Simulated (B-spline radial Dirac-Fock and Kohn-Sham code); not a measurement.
Np 5f7/2: cross section and angular parameters

System: neutral neptunium in the configuration 1s2 2s2 2p6 3s2 3p6 3d10 4s2 4p6 4d10 4f14 5s2 5p6 5d10 5f4 6s2 6p6 6d1 7s2; threshold 8.30 eV (orbital energy of the model). The computed values come from a radial finite-basis atomic code: Dirac-Hartree-Slater photoionisation with a Latter tail; cross sections with all multipoles, angular parameters from the dipole term and its interference with E2.

Input of the calculation (task.json; shells as n, l, electrons):

```json
{"items": [{
  "Z": 93,
  "q": 0,
  "cfg": [[1, 0, 2], [2, 0, 2], [2, 1, 6], [3, 0, 2], [3, 1, 6], [3, 2, 10], [4, 0, 2], [4, 1, 6], [4, 2, 10], [4, 3, 14], [5, 0, 2], [5, 1, 6], [5, 2, 10], [5, 3, 4], [6, 0, 2], [6, 1, 6], [6, 2, 1], [7, 0, 2]],
  "A": 237,
  "rrms": 5.7436,
  "do": "xps",
  "hv": [65.2, 74.8, 94.4, 100, 113.0, 139.0, 150, 158.0, 210.0, 239.0, 256.0, 300, 371.0, 400, 439.0, 472.0, 600, 659.0, 668.0, 699.0, 700.0, 722.0, 1380.0, 1810.0, 2000, 2984.4, 3360.0, 3870.0, 5980.0, 15000],
  "edges": {"K": 118669.0, "L1": 22427.0, "L2": 21600.0, "L3": 17610.0, "M1": 5739.0, "M2": 5366.0, "M3": 4435.0, "M4": 3849.0, "M5": 3664.0, "N1": 1501.0, "N2": 1328.0, "N3": 1085.0, "N4": 816.0, "N5": 771.0, "N6": 414.0, "N7": 403.0, "O1": 338.0, "O2": 274.0, "O3": 206.0, "O4": 109.0, "O5": 101.0}
}]}
```

Run with: `python xray2_run.py task.json out`

For linearly polarised light dσ/dΩ = σ/(4π) [1 + β P₂(cos θ) + (δ + γ cos²θ) sin θ cos φ], with θ from the polarisation vector and φ the angle between the beam and the projection of the electron momentum on the plane normal to the polarisation.

```csv
hν (eV),σ (kb),β,γ,δ
65.2,5190,0.407,0.000,0.008
74.8,4200,0.434,-0.001,0.008
94.4,2330,0.544,-0.006,0.009
100,1920,0.586,-0.008,0.009
113,1160,0.701,-0.016,0.009
139,379,1.014,-0.049,0.013
150,224,1.192,-0.076,0.017
158,150,1.342,-0.104,0.022
210,12.4,0.247,-0.423,0.114
239,20.5,-0.977,-0.064,0.034
256,29.2,-0.762,0.006,0.012
300,49.7,-0.264,0.041,-0.005
371,65.3,0.149,0.027,-0.010
400,66.9,0.255,0.019,-0.009
439,66.4,0.370,0.009,-0.008
472,64.5,0.449,0.001,-0.007
600,52.1,0.665,-0.021,0.001
659,46.2,0.734,-0.026,0.004
668,45.3,0.744,-0.026,0.005
699,42.4,0.774,-0.028,0.007
700,42.3,0.775,-0.028,0.007
722,40.3,0.795,-0.028,0.008
1380,?,?,?,?
1810,5.28,1.102,0.167,0.064
2000,4.01,1.108,0.218,0.073
2984.4,1.22,1.090,0.481,0.113
3360,0.836,1.075,0.575,0.127
3870,0.525,1.051,0.696,0.147
5980,0.114,0.947,1.100,0.229
15000,0.00308,0.666,1.926,0.546
```

**Question.** Give the values at 1380 eV.

**Answer.** σ = 10.7 kb, β = 1.062, γ = 0.060, δ = 0.045.
